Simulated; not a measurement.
TaC8⁺, relaxed as a singlet with RKS PBE-D4/def2-SVP, starting from the GFN2-xTB geometry. Force threshold 0.02 eV/Å.

In the def2 sets Ta takes a core potential; there is no spin–orbit coupling. The restricted singlet is unstable towards broken spin symmetry in Hartree–Fock (as tested in another run); at PBE-D4/def2-SVP this wasn't settled. An occupied level lies above an empty one. Another isomer (singlet) lies 1.40 eV lower at PBE0-D4/def2-TZVP; other spin states weren't run for this one.

Start:

```xyz
9

Ta    2.7826   -0.2410   -2.2507
C    -1.9345   -0.2813    1.9936
C    -1.0371    1.1303   -0.1691
C    -0.7461   -0.7044    1.3511
C     1.0518    0.3225   -1.2556
C     0.3573   -1.0351    0.6934
C     1.1219   -0.7308   -0.2882
C    -1.5222    0.4698    0.9005
C    -0.0735    1.0699   -0.9750
```

| step | energy (eV) | largest force component (eV/Å) | SCF passes |
| --- | --- | --- | --- |
| 1 | -9811.0709 | 3.991 | 125 |
| 2 | -9811.8879 | 1.863 | 39 |
| 3 | -9812.4131 | 1.297 | 38 |
| 4 (rejected) | -9812.3618 | 2.124 | 40 |
| 5 | -9812.5234 | 0.773 | 34 |
| 6 (rejected) | -9812.5180 | 1.492 | 34 |
| 7 | -9812.5502 | 0.319 | 37 |
| 8 (rejected) | -9812.5228 | 1.030 | 38 |
| 9 | -9812.5555 | 0.117 | 32 |
| 10 | -9812.5556 | 0.148 | 32 |
| 11 | -9812.5560 | 0.011 | 31 |

Force components are those of the run's own axes.

End:

```xyz
9

Ta    2.582   -0.450   -1.867
C    -1.832   -0.333    1.957
C    -1.120    1.225   -0.191
C    -0.655   -0.708    1.273
C     0.988    0.456   -1.325
C     0.468   -1.098    0.652
C     1.209   -0.722   -0.376
C    -1.483    0.450    0.885
C    -0.158    1.181   -1.009
```

By distances, no bond broke or formed. The bond that changes most is Ta1–C7, from 2.62 to 2.04 Å (atoms count from 1).

No frequencies were taken in this run, so the end may be a saddle point.

Hardware: 4 threads of Arm Neoverse V1 on a shared host. Wall time 24 s.
